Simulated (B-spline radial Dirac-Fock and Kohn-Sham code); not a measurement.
Core-hole lifetimes of As²⁺

System: As²⁺ in the configuration [Ar] 3d10 4s2 4p1, inside a Watson sphere of charge -2 and radius 1.8 Å (a model of the Madelung potential; inside it an electron's potential energy is raised by 16.0 eV).

The computed values come from a radial B-spline solver: independent-particle rates on relativistic LDA orbitals of the hole state (multipoles up to L = 3, Coulomb Auger matrix elements, transition energies from Dirac-Fock).

Partial widths are in eV. Coster-Kronig decay leaves a hole in the same principal shell; its rates are the weakest part of the model, often 1.5 to 2.5 times too large and more for N holes. Holes without an open Auger channel, or with an unreliable SCF state, are not listed.

| hole | radiative | Auger | Coster-Kronig | total | fluorescence yield | lifetime (fs) |
| --- | --- | --- | --- | --- | --- | --- |
| 1s | 1.17 | 0.879 | 0 | 2.05 | 0.571 | 0.321 |
| 2s | 0.0102 | 0.627 | 7.35 | 7.98 | 0.00128 | 0.0825 |
| 2p1/2 | 0.0150 | 0.885 | 0.0138 | 0.914 | 0.0164 | 0.720 |
| 2p3/2 | 0.0147 | 0.926 | 0 | 0.941 | 0.0156 | 0.699 |
| 3s | 7.47e-05 | 0.0222 | 2.80 | 2.82 | 2.65e-05 | 0.233 |
| 3p1/2 | 0.000232 | 0.00517 | 3.54 | 3.55 | 6.53e-05 | 0.185 |
| 3p3/2 | 0.000213 | 0.00499 | 3.16 | 3.17 | 6.73e-05 | 0.208 |
| 3d3/2 | 4.47e-07 | 0.0406 | 0 | 0.0406 | 1.10e-05 | 16.2 |
| 3d5/2 | 4.28e-07 | 0.0424 | 0 | 0.0424 | 1.01e-05 | 15.5 |
